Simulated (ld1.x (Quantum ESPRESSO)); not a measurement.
**Which change was made? (Ac, TM)**

```json
{
 "Element": "actinium",
 "Generator": "ld1.x (Quantum ESPRESSO) 7.5",
 "Type": "norm-conserving Troullier–Martins (Kleinman–Bylander form)",
 "Functional": "PBEsol",
 "Relativity": "scalar-relativistic",
 "Frozen core": "[Xe] 4f14 5d10",
 "Valence charge": "11",
 "Reference configuration": "6s2 6p6 6d2 7s1 7p0",
 "Partial waves": "6s (bound): rc 2.45 bohr; 6d (bound): rc 2.65 bohr; 5f channel at -0.15 Ry: rc 2.15 bohr; 6p (bound): rc 2.35 bohr",
 "Local potential": "the p channel",
 "Core correction": "none"
}
```

Occupied shells without a wave of their own: 7s. They enter only through the test configuration that unscreens the potential.

Cutoffs, loose and tight: the cutoffs (Ry, on a coarse ladder) from which the occupation-weighted sum of valence levels, in a spherical-Bessel basis at the reference potential, stays within 10 and 1 mRy of its value at 400 Ry. They do not see the model core or the augmentation charge, which bear on the density cutoff. Test errors are all-electron minus pseudo excitation energies from the reference, over the configurations 6s2 6p6 6d1 7s2 7p0; 6s2 6p6 6d1 7s1 7p0; 6s2 6p6 6d1 7s0 7p0; 6s2 6p6 6d1 7s1 7p1; 6s2 6p6 6d1 7s0 7p1; 6s2 6p6 6d0 7s2 7p0; 6s1 6p6 6d1 7s2 7p0; variants that change the core or the reference have their own tests. The largest error is taken over the tests solved by every variant that gives reliable tests at all, those not shown here included: 6s2 6p6 6d0 7s2 7p0; 6s2 6p6 6d1 7s0 7p0; 6s2 6p6 6d1 7s1 7p0; 6s2 6p6 6d1 7s2 7p0.

The base gives: outcome: generated, misses its reference levels by 0.45 eV; cutoff, loose: 30 Ry; cutoff, tight: 40 Ry; bound ghosts: none; largest test error (meV): -825.

(1) After one change the result is: outcome: generated, misses its reference levels by 0.78 eV; cutoff, loose: 21 Ry; cutoff, tight: 35 Ry; bound ghosts: none; largest test error (meV): -1404. Which change was it?
A. all radii scaled by about 1.08 (s 2.64, p 2.54, d 2.86, f 2.32 bohr)
B. all radii scaled by about 1.36 (s 3.34, p 3.20, d 3.60, f 2.92 bohr)
C. all radii scaled by about 0.76 (s 1.86, p 1.78, d 2.00, f 1.62 bohr)

Answers

(1) A. The others give: all radii scaled by about 1.36 (s 3.34, p 3.20, d 3.60, f 2.92 bohr) → outcome: generated, misses its reference levels by 2.42 eV; bound ghosts: none; largest test error (meV): -4137 | all radii scaled by about 0.76 (s 1.86, p 1.78, d 2.00, f 1.62 bohr) → outcome: generated; cutoff, loose: 45 Ry; cutoff, tight: 80 Ry; bound ghosts: none; largest test error (meV): -156.

Run times: 4 timed runs behind this took 6.8 to 8 s of wall time each, on one thread (processor not recorded).
